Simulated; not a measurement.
Reaction (ligand exchange at the Si–C bond): `O=CC(O)[SiH2]O` + `C[SeH]` → `C[Se][SiH2]O` + `O=CCO`

Computed with an electronic-structure code on PBE0-D4/def2-TZVP structures; ΔE is electronic, products minus reactants. CCSD(T)/CBS is the MP2 limit (def2-TZVPP, def2-QZVPP) plus CCSD(T) − MP2 in def2-TZVPP, frozen cores. Functionals use def2-TZVPP. B3LYP here is the variant with VWN-RPA as its local correlation; programs differ in this. For Se outer-core shells are correlated without core-valence functions, which leaves a few kJ/mol of doubt a bond. Scalar relativity is left out up to krypton. One conformer a species, not always the lowest.

```tsv
level	ΔE (kcal/mol)	difference from CCSD(T)/CBS
PBE-D4	-14.6	1.3
r2SCAN-D4	-14.6	1.3
PBE0-D4	-15.7	0.2
B3LYP-D4	-14.8	1.1
ωB97X-V	-14.8	1.1
ωB97M-V	-14.7	1.2
B2PLYP	-15.1	0.8
PBE	-14.7	1.2
r2SCAN	-14.7	1.2
PBE0	-15.8	0.1
B3LYP	-14.9	1.0
HF/def2-TZVPP	-17.2	-1.3
MP2/def2-TZVPP	-15.6	0.3
SCS-MP2/def2-TZVPP	-15.4	0.5
CCSD/def2-TZVPP	-15.1	0.8
CCSD(T)/def2-TZVPP	-14.7	1.2
HF/def2-QZVPP	-17.2	-1.3
MP2/def2-QZVPP	-16.3	-0.4
SCS-MP2/def2-QZVPP	-16.0	-0.1
HF/CBS(def2)	-17.2	-1.3
MP2/CBS(def2)	-16.8	-0.9
CCSD/CBS(def2)	-16.2	-0.3
CCSD(T)/CBS	-15.9	0
```

Largest T1 diagnostic among the species: 0.014.

From PBE to PBE0 (25 % exact exchange), in def2-TZVPP and without D4, ΔE moves by −1.0 kcal/mol. In def2-TZVPP, CCSD(T) changes the Hartree–Fock value by +2.5 kcal/mol (the triples alone add +0.3 kcal/mol) and MP2 changes it by +1.6 kcal/mol.

CCSD(T)/CBS has its own doubt, a few kJ/mol and more with outer-core shells, so smaller differences from it don't rank the levels.

Wall-clock times of runs on species here (6 to 12 atoms): PBE0-D4/def2-TZVPP single point (4 runs), 1.5 to 2.5 s each; r2SCAN-D4/def2-TZVPP single point (4 runs), 1.9 to 3.8 s each; MP2/def2-QZVPP single point (4 runs), 9.5 to 17 s each; CCSD(T)/def2-TZVPP single point (4 runs), 17 s to 2 min each. They ran on 2 to 4 threads of AMD EPYC 9R45 or Arm Neoverse V2 (where recorded). Some hosts were shared, so the times are rough. The program was a development build.
